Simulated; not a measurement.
The numbers below are computed, except where a source is named.
Numerical settings for the dubnium ion Db3+, [Rn] 5f14 6d2. Level of theory: Dirac Kohn-Sham, BLYP, spin-unpolarised, spherical densities, point nucleus; open shells are shared between the two j in proportion to 2j + 1 (a radial shooting solver on a logarithmic mesh with Libxc functionals). The defaults (mesh step 0.008 in ln r, mesh end at 40 bohr or more with all orbitals vanishing there, Anderson mixing 0.5 over 9 steps, residual threshold near 1e-9 with the energy settled to 1e-9 hartree or 1e-11 of itself, here a cap of 69 iterations) give E = -39792.862 hartree and 6d5/2 at -26.656 eV in 15 iterations. Times are rough (one thread of a shared host). Changes against that run (0 stands for a change within the tolerance of the run):

| setting | iterations | converged | E (mhartree) | e(6d5/2) (meV) | CPU (s) |
|---|---|---|---|---|---|
| mesh step in ln r 0.05 | 15 | yes | +0.867 | -0.0204 | 0.07 |
| mesh step in ln r 0.02 | 15 | yes | +0.00347 | 0 | 0.14 |
| mesh step in ln r 0.03 | 15 | yes | +0.039 | 0 | 0.1 |
| mesh end (bohr) 2 | 14 | level above zero | +9.48e+03 | +6.78e+04 | 0.45 |
| mesh end (bohr) 3 | 15 | yes | +699 | +1.04e+04 | 0.28 |
| residual threshold 1e-16 | 69 | no | 0 | 0 | 0.66 |
| residual threshold 0.001 | 10 | yes | 0 | +1.09 | 0.25 |
| mixing 1.5 | 15 | yes | 0 | 0 | 0.31 |
| linear mixing, mixing 0.5 | 31 | yes | 0 | 0 | 0.48 |
| linear mixing, mixing 1 | 69 | no | +2.46e+05 | -4.47e+05 | 3.4 |
| mixing history 3 | 19 | yes | 0 | 0 | 0.34 |
| iteration cap 5 | 5 | no | +17.7 | -155 | 0.12 |

Settled on a wrong energy, with an occupied level pushed above zero by the early mesh end: mesh end (bohr) 2 (+9.48 hartree). Apart from these: settings that end as converged yet miss the energy by more than 1 mhartree: mesh end (bohr) 3 (+0.699 hartree). A mesh that ends early acts as a hard wall.

Hardware for the timed runs behind this: one thread of Arm Neoverse N1. The machines were shared with other jobs.
